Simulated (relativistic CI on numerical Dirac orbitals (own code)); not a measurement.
# No LXXVIII: sensitivity of the levels to the model

Base calculation: Dirac-Coulomb-Breit CI, KLI orbitals optimised for each configuration, model QED (radiative potential, 1s self-energy scaled to tabulated hydrogen-like ionisation energies), unscaled Slater integrals.

Configurations in the expansion (outside the closed core [Ne]): 3s²3p⁶3d⁷, 3s²3p⁵3d⁸, 3s²3p⁴3d⁹, 3s3p⁶3d⁸, 3p⁶3d⁹, 3s3p⁵3d⁹, 3s²3p⁶3d⁶4s, 3s²3p⁶3d⁶4p, 3s²3p⁴3d⁸4s, 3s²3p⁶3d⁶4d, 3s²3p⁵3d⁷4s, 3s²3p⁶3d⁶4f, 3s²3p⁴3d⁸4p, 3s²3p⁶3d⁵4s², 3s²3p⁵3d⁷4p, 3s²3p⁶3d⁶5s. Levels of other configurations are missing.

Variants: (1) P86 correlation estimate. Shifts of the energy above 3s²3p⁶3d⁷ ⁴F9/2, in eV, for the lowest level and the first level of each name with at least 55 % of one term (blank where a level changes its place among those of its configuration and J or its character, or is not in the variant):

```
            Level     Base   Δ(1)
  3s²3p⁶3d⁷ ⁴F9/2     0.00   0.00
  3s²3p⁶3d⁷ ⁴F7/2   311.18   0.00
 3s²3p⁶3d⁷ ²H11/2   330.91   0.00
  3s²3p⁶3d⁷ ²F7/2   344.80   0.00
  3s²3p⁶3d⁷ ²F5/2   350.28   0.00
  3s²3p⁶3d⁷ ²D3/2   380.43   0.00
  3s²3p⁶3d⁷ ⁴F5/2   632.05   0.00
3s²3p⁵3d⁸ ⁴G°11/2   841.56  +0.41
 3s²3p⁵3d⁸ ⁴F°9/2   869.79  +0.41
 3s²3p⁵3d⁸ ²P°1/2   890.00  +0.41
 3s²3p⁵3d⁸ ²P°3/2   913.45  +0.41
 3s²3p⁵3d⁸ ⁴G°9/2  1163.61  +0.41
3s²3p⁵3d⁸ ²H°11/2  1192.35  +0.41
 3s²3p⁵3d⁸ ²G°9/2  1223.87  +0.41
 3s²3p⁵3d⁸ ²F°5/2  1244.09  +0.41
 3s²3p⁵3d⁸ ⁴D°1/2  1519.02  +0.41
  3s²3p⁴3d⁹ ⁴F9/2  1740.39  +0.76
  3s²3p⁴3d⁹ ²P1/2  1756.52  +0.76
  3s²3p⁴3d⁹ ²D5/2  1784.98  +0.76
  3s²3p⁴3d⁹ ⁴P1/2  2089.10  +0.76
  3s²3p⁴3d⁹ ²D3/2  2121.14  +0.76
```

At this charge energies of transitions that change n are usually good to better than 1 %, and those within a shell (Δn = 0) to a few per cent.

Ionisation energy from the two ground configurations alone: base 10269 eV; P86 correlation estimate 10271.2 eV. The NIST ASD value (theoretical) is 10270 eV.

LS names give the leading component of a level, which can be under half, so a name can repeat, a term be missing and a line seem to break the LS rules.

Timing: two timed runs behind this took 1.8 s of wall time each, on one thread (processor not recorded).
